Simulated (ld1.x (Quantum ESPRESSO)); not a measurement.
**Varying the TM semilocal potential for Pu (Z = 94)**

Base potential:

* Element: Pu
* Generator: ld1.x (Quantum ESPRESSO) 7.5
* Type: norm-conserving Troullier–Martins (semilocal form)
* Functional: LDA (PZ)
* Relativity: scalar-relativistic
* Frozen core: [Xe] 4f14 5d10
* Valence charge: 16
* Reference configuration: 5f6 6s2 6p6 6d0 7s2 7p0
* Partial waves: 6s (bound): rc 1.50 bohr; 6d (bound, empty): rc 3.75 bohr; 5f (bound): rc 1.20 bohr; 6p (bound): rc 1.70 bohr
* Local potential: the p channel
* Core correction: a·sin(br)/r model core, default radius (core density twice the valence density)

Occupied shells without a wave of their own: 7s. They enter only through the test configuration that unscreens the potential, and ld1.x also counts them in the model core charge.

Cutoffs, loose and tight: the cutoffs (Ry, on a coarse ladder) from which the occupation-weighted sum of valence levels, in a spherical-Bessel basis at the reference potential, stays within 10 and 1 mRy of its value at 400 Ry. They do not see the model core or the augmentation charge, which bear on the density cutoff. Test errors are all-electron minus pseudo excitation energies from the reference, over the configurations 5f6 6s2 6p6 6d0 7s1 7p0; 5f6 6s2 6p6 6d0 7s0 7p0; 5f5 6s2 6p6 6d0 7s0 7p0; 5f7 6s2 6p6 6d0 7s0 7p0; 5f6 6s2 6p6 6d0.5 7s1.5 7p0; 5f6 6s2 6p6 6d0 7s1.5 7p0; 5f6 6s1 6p6 6d0 7s2 7p0 (two spin-polarised tests are not counted in the largest error). A dash means not determined; rows that change the core or the reference have their own tests.

With those shells counted twice in exchange and correlation these files are broken, and their errors move erratically; no question is asked of them.

In the semilocal form every listed channel keeps its own potential, so the choice of the local channel does not act on these tests. It acts once the file is put into the separable form.

A semilocal file is local in each channel, so a ghost entry of none says nothing of the separable form that plane-wave codes build from it.

The default core radius of the base comes out at 1.03 bohr.

| change | outcome | cutoff, loose | cutoff, tight | bound ghosts | largest test error (meV) |
| --- | --- | --- | --- | --- | --- |
| base | generated | 140 Ry | 160 Ry | none | -1086 |
| reference 5f6 6s2 6p6 6d0 7s0 7p0 | generated | 140 Ry | 160 Ry | none | +156 over the solved tests; 1 of 9 tests not solved or not reliable |
| wave 6s (bound): rc 1.50 bohr becomes 6s (bound): rc 2.02 bohr | failed: run_pseudo: Errors in PS-KS equation | – | – | – | – |
| wave 6d (bound): rc 3.75 bohr becomes 6d (bound): rc 4.12 bohr | generated | 140 Ry | 160 Ry | none | -1086 |
| wave 5f (bound): rc 1.20 bohr becomes 5f (bound): rc 1.28 bohr | generated | 140 Ry | 160 Ry | none | -1087 |
| all radii but the core radius scaled by about 0.89 (s 1.34, p 1.52, d 3.34, f 1.06 bohr) | generated | 160 Ry | 200 Ry | none | -1125 |
| core correction a·sin(br)/r model core inside 0.90 bohr | generated | 140 Ry | 160 Ry | none | -1086 |
| core [Rn], valence charge 8; reference 5f6 6d0 7s1.5 7p0.5; waves now 7s (bound): rc 2.80 bohr; 7p (bound): rc 4.00 bohr; 5f (bound): rc 1.60 bohr; 6d (bound): rc 3.25 bohr; local potential the d channel; core correction none | generated | 100 Ry | 120 Ry | none | -235 |
| functional PBE | generated | 140 Ry | 160 Ry | none | -923 |
| wave 6p (bound): rc 1.70 bohr becomes 6p (bound): rc 2.22 bohr | generated | 140 Ry | 160 Ry | none | -1048 |
| all radii but the core radius scaled by about 1.13 (s 1.70, p 1.92, d 4.22, f 1.36 bohr) | generated | 120 Ry | 140 Ry | none | -1489 |

Timing: 11 timed runs behind this (1 unconverged or failed) lasted 0.76 to 6.7 s of wall time each (median 2.8 s), on one thread (processor not recorded).
